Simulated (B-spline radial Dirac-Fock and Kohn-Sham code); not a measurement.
# Magnetic form factor of the 5f shell of No³⁺

System: No³⁺ in the configuration [Rn] 5f13.

The run's input, task.json:

```json
{"items": [{
  "Z": 102,
  "q": 3,
  "cfg": [[1, 0, 2], [2, 0, 2], [2, 1, 6], [3, 0, 2], [3, 1, 6], [3, 2, 10], [4, 0, 2], [4, 1, 6], [4, 2, 10], [4, 3, 14], [5, 0, 2], [5, 1, 6], [5, 2, 10], [5, 3, 13], [6, 0, 2], [6, 1, 6]],
  "A": 259,
  "rrms": 5.8989,
  "do": ["scatter"],
  "s": [0.0, 0.05, 0.1, 0.15, 0.2, 0.25, 0.3, 0.35, 0.4, 0.45, 0.5, 0.6, 0.7, 0.8, 0.9, 1.0, 1.1, 1.2, 1.4, 1.6, 1.8, 2.0, 2.5, 3.0, 3.5, 4.0, 5.0, 6.0],
  "pz": [0, 0.1, 0.14, 0.21, 0.3, 0.42, 0.61, 0.87, 1.3, 1.8, 2.6, 3.7, 5.3, 7.7, 11.0, 16.0, 23.0, 33.0, 47.0, 67.0, 96.0],
  "hv_scatter": [1000, 2000, 5000, 30000, 100000, 200000, 500000, 1000000]
}]}
```

Command: `python xray_run.py task.json out`

Level of theory: relativistic Hartree-Fock (Dirac-Fock) wave functions, averaged over the configuration; a B-spline atomic structure program. ⟨j_K⟩ is the integral of the 5f radial density with the spherical Bessel function j_K(4πsr), s = sin θ/λ.

Hund's rules give S = 1/2, L = 3, J = 7/2 for 5f13, so g = 1.143, and the dipole approximation is F = ⟨j0⟩ + C₂⟨j2⟩ with C₂ = (2 − g)/g = 0.750.

| s (Å⁻¹) | ⟨j0⟩ | ⟨j2⟩ | ⟨j4⟩ | ⟨j6⟩ | F (dipole) |
| --- | --- | --- | --- | --- | --- |
| 0 | 1.0000 | 0.0000 | 0.0000 | 0.0000 | 1.0000 |
| 0.05 | 0.9783 | 0.0087 | 0.0000 | 0.0000 | 0.9847 |
| 0.1 | 0.9163 | 0.0328 | 0.0005 | 0.0000 | 0.9408 |
| 0.15 | 0.8228 | 0.0674 | 0.0024 | 0.0001 | 0.8734 |
| 0.2 | 0.7097 | 0.1065 | 0.0067 | 0.0003 | 0.7895 |
| 0.25 | 0.5886 | 0.1439 | 0.0139 | 0.0010 | 0.6966 |
| 0.3 | 0.4698 | 0.1753 | 0.0239 | 0.0025 | 0.6013 |
| 0.35 | 0.3603 | 0.1982 | 0.0359 | 0.0048 | 0.5090 |
| 0.4 | 0.2645 | 0.2117 | 0.0491 | 0.0082 | 0.4233 |
| 0.45 | 0.1842 | 0.2162 | 0.0624 | 0.0126 | 0.3463 |
| 0.5 | 0.1197 | 0.2127 | 0.0750 | 0.0179 | 0.2792 |
| 0.6 | 0.0331 | 0.1885 | 0.0952 | 0.0299 | 0.1745 |
| 0.7 | -0.0090 | 0.1515 | 0.1067 | 0.0422 | 0.1046 |
| 0.8 | -0.0220 | 0.1116 | 0.1093 | 0.0531 | 0.0617 |
| 0.9 | -0.0186 | 0.0753 | 0.1043 | 0.0613 | 0.0378 |
| 1 | -0.0080 | 0.0456 | 0.0941 | 0.0663 | 0.0263 |
| 1.1 | 0.0042 | 0.0237 | 0.0808 | 0.0681 | 0.0220 |
| 1.2 | 0.0148 | 0.0090 | 0.0662 | 0.0670 | 0.0215 |
| 1.4 | 0.0269 | -0.0037 | 0.0389 | 0.0584 | 0.0241 |
| 1.6 | 0.0279 | -0.0031 | 0.0183 | 0.0452 | 0.0256 |

Radial moments of the shell: ⟨r²⟩ = 1.196, ⟨r⁴⟩ = 2.827, ⟨r⁶⟩ = 12.41 in powers of bohr.

Values without a named source are computed, but for edge energies of neutral atoms, which are taken from tables.
